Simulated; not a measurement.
Reactions of C2H8SSn, SMILES `CS[CH2][SnH3]`.

Computed with an electronic-structure code on PBE0-D4/def2-TZVP structures; ΔE is electronic, products minus reactants. CCSD(T)/CBS adds triple-zeta CCSD(T) − MP2 to the extrapolated MP2 energy (def2 sets, frozen cores). This one scheme is used for every species. Functionals use def2-TZVPP. def2 core potentials past Kr. For Sn outer-core shells are correlated without core-valence functions, which leaves a few kJ/mol of doubt a bond. Each species was taken in one conformer, which may not be the lowest.

```json
{"reaction": "`CS[CH2][SnH3]` + H₂O → `CSCO` + `[SnH4]`", "CCSD(T)/CBS(def2) (kJ/mol)": "?"}
{"reaction": "`CS[CH2][SnH3]` + `OCF` → `FC[O][SnH3]` + `CSC`", "CCSD(T)/CBS(def2) (kJ/mol)": "-41"}
{"reaction": "`CS[CH2][SnH3]` + `N=C=O` → `O=C=[N][SnH3]` + `CSC`", "CCSD(T)/CBS(def2) (kJ/mol)": "-65"}
{"reaction": "`CS[CH2][SnH3]` + `[SiH3]S` → `[SiH3][S][SnH3]` + `CSC`", "CCSD(T)/CBS(def2) (kJ/mol)": "?"}
{"reaction": "`CS[CH2][SnH3]` + `OCS` → `SC[O][SnH3]` + `CSC`", "CCSD(T)/CBS(def2) (kJ/mol)": "?"}
{"reaction": "`CS[CH2][SnH3]` + H₂ → `[CH3][SnH3]` + CH₃SH", "CCSD(T)/CBS(def2) (kJ/mol)": "-64"}
{"reaction": "`CS[CH2][SnH3]` + `CCN` → `CC[NH][SnH3]` + `CSC`", "CCSD(T)/CBS(def2) (kJ/mol)": "-8"}
{"reaction": "`CS[CH2][SnH3]` + CH₃OH → `OC[CH2][SnH3]` + CH₃SH", "CCSD(T)/CBS(def2) (kJ/mol)": "-11"}
{"reaction": "`CS[CH2][SnH3]` + `[CH3][AlH][CH3]` → `[CH3][Al]([CH3])[SnH3]` + `CSC`", "CCSD(T)/CBS(def2) (kJ/mol)": "-67"}
```

**Question.** Fill in the missing values. (Best estimate.)

**Answer.** The calculation gave: `CS[CH2][SnH3]` + H₂O → `CSCO` + `[SnH4]`: +67.4 kJ/mol; `CS[CH2][SnH3]` + `[SiH3]S` → `[SiH3][S][SnH3]` + `CSC`: -86.7 kJ/mol; `CS[CH2][SnH3]` + `OCS` → `SC[O][SnH3]` + `CSC`: -54.7 kJ/mol.

Largest T1 diagnostic: 0.018, for `N=C=O`.

Wall times of runs on species here (2 to 13 atoms): PBE0-D4/def2-TZVPP single point (22 runs), 0.05 to 4.8 s each; PBE0-D4/def2-TZVP relaxation (22 runs), 0.15 to 42 s each; CCSD(T)/def2-TZVPP single point (22 runs), 0.1 s to 5.7 min each; PBE0-D4/def2-TZVP vibrational analysis (18 runs), 0.15 s to 3.5 min each. They ran on 2 to 4 threads of various AMD EPYC, Arm Neoverse and Intel Xeon processors (where recorded). Some hosts were shared, and the program was a development build.
